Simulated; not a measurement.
Reaction (formal exchange of groups at a C–Al bond): `C=[C]([AlH2])SC` + SiH₄ → `C=C([SiH3])SC` + `[AlH3]`

Program: an electronic-structure code. Geometries: PBE0-D4/def2-TZVP. ΔE: electronic, gas phase. CCSD(T)/CBS adds triple-zeta CCSD(T) − MP2 to the extrapolated MP2 energy (def2 sets, frozen cores). This one scheme is used for every species. Functionals use def2-TZVPP. Each species was taken in one conformer, which may not be the lowest.

| level | ΔE (kJ/mol) | difference from CCSD(T)/CBS |
| --- | --- | --- |
| r2SCAN-D4 | 20.4 | 3.4 |
| ωB97M-V | 17.5 | 0.5 |
| B2PLYP | 20.3 | 3.3 |
| PBE0 | 20.2 | 3.2 |
| MP2/def2-TZVPP | 17.7 | 0.7 |
| SCS-MP2/def2-TZVPP | 17.1 | 0.1 |
| CCSD/def2-TZVPP | 17.5 | 0.5 |
| HF/CBS(def2) | 17.2 | 0.2 |
| MP2/CBS(def2) | 16.5 | -0.5 |
| CCSD/CBS(def2) | 16.4 | -0.6 |
| CCSD(T)/CBS | 17.0 | 0 |

Largest T1 diagnostic among the species: 0.012.

The D4 term adds −4.1 kJ/mol with B3LYP and −2.3 kJ/mol with PBE0; it sums over pairs of atoms, weighted by their polarisabilities, and B3LYP, whose exchange is more repulsive, gets the larger term.

B3LYP here is the variant with VWN-RPA as its local correlation; programs differ in this.

CCSD(T)/CBS has its own doubt, a few kJ/mol and more with outer-core shells, so smaller differences from it don't rank the levels.

Wall times of runs on species here (4 to 13 atoms): B97M-V/def2-TZVPP single point (3 runs), 1 to 12 s each; CCSD(T)/def2-TZVPP single point (4 runs), 0.85 s to 3.7 min each. They ran on 2 to 4 threads of Arm Neoverse V1 or Arm Neoverse V2 (where recorded). Some hosts were shared, so the times are rough. The program was a development build.
